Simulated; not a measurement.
Reactions of C2H2BCl2F3O (`FC(F)(F)COB(Cl)Cl`).

Calculated with an electronic-structure code (gas phase, PBE0-D4/def2-TZVP geometries, no zero-point term in ΔE). CCSD(T)/CBS adds triple-zeta CCSD(T) − MP2 to the extrapolated MP2 energy (def2 sets, frozen cores). This one scheme is used for every species, atoms too. Functionals use def2-TZVPP. No spin–orbit coupling; open shells (•) take unrestricted orbitals. Spin–orbit coupling would lower the free atoms: a little for B, C, Cl, F, O. def2 core potentials past Kr. For Br, In outer-core shells are correlated without core-valence functions, so the limit isn't a true one: a few kJ/mol of doubt a bond, and 10 to 20 or more in all where bonds break to atoms. Scalar relativity is left out up to krypton. One conformer a species, not always the lowest. Close contacts that the SMILES don't draw, and that count in the energies: F···In 2.52 Å in `[F][In]([F])[O]CC(F)(F)F`.

```json
{"reaction": "`FC(F)(F)COB(Cl)Cl` + `[OH][In]([F])[F]` → `[F][In]([F])[O]CC(F)(F)F` + `OB(Cl)Cl`", "B97M-V (kJ/mol)": "-17", "CCSD(T)/CBS(def2) (kJ/mol)": "-18"}
{"reaction": "`FC(F)(F)COB(Cl)Cl` + H₂ → `FC(F)(F)COBCl` + HCl", "B97M-V (kJ/mol)": "61", "CCSD(T)/CBS(def2) (kJ/mol)": "55"}
{"reaction": "`FC(F)(F)COB(Cl)Cl` + ethanol → `CCOB(Cl)Cl` + `OCC(F)(F)F`", "B97M-V (kJ/mol)": "-16", "CCSD(T)/CBS(def2) (kJ/mol)": "-17"}
{"reaction": "`FC(F)(F)COB(Cl)Cl` → B• + 2 C• + 2 Cl• + 3 F• + 2 H• + O•", "B97M-V (kJ/mol)": "4568", "CCSD(T)/CBS(def2) (kJ/mol)": "4527"}
{"reaction": "`FC(F)(F)COB(Cl)Cl` + H₂ → `CC(F)(F)F` + `OB(Cl)Cl`", "B97M-V (kJ/mol)": "-129", "CCSD(T)/CBS(def2) (kJ/mol)": "-126"}
{"reaction": "`FC(F)(F)COB(Cl)Cl` + CH₄ → `CCOB(Cl)Cl` + trifluoromethane", "B97M-V (kJ/mol)": "16", "CCSD(T)/CBS(def2) (kJ/mol)": "9"}
{"reaction": "`FC(F)(F)COB(Cl)Cl` + H₂ → `COB(Cl)Cl` + trifluoromethane", "B97M-V (kJ/mol)": "-43", "CCSD(T)/CBS(def2) (kJ/mol)": "-43"}
{"reaction": "`FC(F)(F)COB(Cl)Cl` + HBr → `ClB(Cl)Br` + `OCC(F)(F)F`", "B97M-V (kJ/mol)": "63", "CCSD(T)/CBS(def2) (kJ/mol)": "56"}
{"reaction": "`FC(F)(F)COB(Cl)Cl` + H₂ → `ClBCl` + `OCC(F)(F)F`", "B97M-V (kJ/mol)": "107", "CCSD(T)/CBS(def2) (kJ/mol)": "101"}
{"reaction": "`FC(F)(F)COB(Cl)Cl` + silanol → `FC(F)(F)O[SiH3]` + `COB(Cl)Cl`", "B97M-V (kJ/mol)": "-3", "CCSD(T)/CBS(def2) (kJ/mol)": "3"}
```

Largest T1 diagnostic: 0.018, for `[OH][In]([F])[F]`.

Wall-clock times of runs on species here (2 to 11 atoms): PBE0-D4/def2-TZVPP single point (19 runs), 0.05 to 39 s each on 2 to 4 threads, plus one NVIDIA H100 GPU for 3 of the runs; B97M-V/def2-TZVPP single point (19 runs), 0.15 to 86 s each on 2 to 4 threads, plus one NVIDIA H100 GPU for 3 of the runs; CCSD(T)/def2-TZVPP single point (19 runs), 0.1 s to 3.4 min each on 2 to 4 threads, plus one NVIDIA H100 GPU for 6 of the runs; PBE0-D4/def2-TZVP vibrational analysis (17 runs), 0.15 s to 2.5 min each on 2 to 4 threads, plus one NVIDIA H100 GPU for 2 of the runs. They ran on various AMD EPYC and Arm Neoverse processors (where recorded). Some hosts and some GPUs were shared, and the program was a development build.
